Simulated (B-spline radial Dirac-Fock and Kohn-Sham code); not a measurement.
Scattering functions of Po¹⁷⁺

System: Po¹⁷⁺ in the configuration [Kr] 4d10 4f14 5s2 5p5.

Input file task.json (cfg lists n, l and occupation; rrms is the nuclear radius in fm):

```json
{"items": [{
  "Z": 84,
  "q": 17,
  "cfg": [[1, 0, 2], [2, 0, 2], [2, 1, 6], [3, 0, 2], [3, 1, 6], [3, 2, 10], [4, 0, 2], [4, 1, 6], [4, 2, 10], [4, 3, 14], [5, 0, 2], [5, 1, 5]],
  "A": 209,
  "rrms": 5.5628,
  "do": ["scatter"],
  "s": [0.0, 0.05, 0.1, 0.15, 0.2, 0.25, 0.3, 0.35, 0.4, 0.45, 0.5, 0.6, 0.7, 0.8, 0.9, 1.0, 1.1, 1.2, 1.4, 1.6, 1.8, 2.0, 2.5, 3.0, 3.5, 4.0, 5.0, 6.0],
  "pz": [0, 0.1, 0.2, 0.3, 0.4, 0.5, 0.6, 0.8, 1.0, 1.2, 1.4, 1.6, 1.8, 2.0, 2.5, 3.0, 4.0, 5.0, 7.0, 10.0, 15.0, 20.0, 30.0, 40.0, 60.0, 100.0],
  "hv_scatter": [2000, 5000, 8047.8, 17479.3, 30000, 50000, 500000, 1000000]
}]}
```

Command: `python xray_run.py task.json out`

Model: Dirac-Fock orbitals of the configuration average with a finite nucleus. Program: a B-spline atomic structure program. f₀ is the Fourier transform of the spherical electron density, S the Waller-Hartree incoherent function, and s = sin θ/λ. The electron scattering factor follows from the Mott-Bethe formula f_e = 0.023934 Å⁻¹·(Z − f₀)/s².

```
s (Å⁻¹)      f₀       S  f_e (Å)
      0  67.000   0.000        –
   0.05  66.780   0.198  164.857
    0.1  66.129   0.775   42.772
   0.15  65.073   1.683   20.133
    0.2  63.653   2.853   12.174
   0.25  61.922   4.210    8.455
    0.3  59.940   5.681    6.398
   0.35  57.769   7.209    5.125
    0.4  55.473   8.753    4.267
   0.45  53.108  10.288    3.651
    0.5  50.726  11.797    3.185
    0.6  46.070  14.711    2.522
    0.7  41.733  17.447    2.065
    0.8  37.817  19.974    1.727
    0.9  34.338  22.287    1.467
      1  31.267  24.411    1.262
    1.1  28.563  26.384    1.097
    1.2  26.186  28.239    0.961
    1.4  22.298  31.677    0.753
    1.6  19.398  34.825    0.604
    1.8  17.282  37.733    0.493
      2  15.726  40.404    0.409
    2.5  13.042  45.889    0.272
      3  10.844  49.770    0.195
    3.5   8.865  52.569    0.147
      4   7.289  54.723    0.115
      5   5.442  57.889    0.075
      6   4.576  60.077    0.053
```

f₀ starts at the number of electrons, 67, and has fallen to half at s ≈ 0.93 Å⁻¹. The sum of ⟨r²⟩ over the electrons is 11.98 bohr². For an ion f_e diverges as s goes to zero, because of the net charge.

Values without a named source are computed, but for edge energies of neutral atoms, which are taken from tables.
